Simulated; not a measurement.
Valence configurations of neutral bohrium (all share [Rn]). Method: scalar-relativistic Kohn-Sham, PBE, spin-polarised, spherical densities, finite nucleus; open shells are filled with parallel spins first (spin-orbit coupling, left out, can overturn this in heavy ions); Fermi nuclear charge, rms radius 5.97 fm (estimated from 0.836 A^(1/3) + 0.57 fm); computed with a radial shooting solver on a logarithmic mesh with Libxc functionals. Energies are relative to 5f14 6d5 7s2; eigenvalues in eV for spin up.

valence,E (eV),moment (Bohr magnetons),e(5f),e(6d),e(7p),e(7s)
5f14 6d5 7s2,0.000,5,-35.999,-5.297,-,-8.004
5f13.5 6d5.5 7s2,16.985,5,-39.060,-5.723,-,-8.088
5f14 6d4 7s2 7p1,4.588,5,-39.618,-7.821,-2.530,-9.901
5f14 6d3 7s2 7p2,10.572,5,-43.214,-10.183,-3.519,-11.594
5f14 6d6 7s1,3.166,5,-34.803,-4.592,-,-7.690
5f12 6d5 7s2 7p2,83.873,9,-55.657,-12.942,-3.623,-12.542
5f12.5 6d5.5 7s2 7p1,57.770,7,-48.828,-9.545,-2.554,-10.435
5f14 6d5 7s1 7p1,4.150,7,-37.845,-7.096,-2.412,-9.595
5f13.5 6d6.5 7s1,19.880,5,-37.753,-4.931,-,-7.736
5f13.5 6d5.5 7s1 7p1,21.505,7,-40.928,-7.559,-2.429,-9.728

NIST lists [Rn] 5f14 6d5 7s2 as the ground configuration; this level of theory agrees among the configurations tried. The energies are those of spherical high-spin densities, not of single terms.

Run times: 10 timed runs behind this needed 0.37 to 0.39 s of wall time each (median 0.38 s), on one thread (processor not recorded).
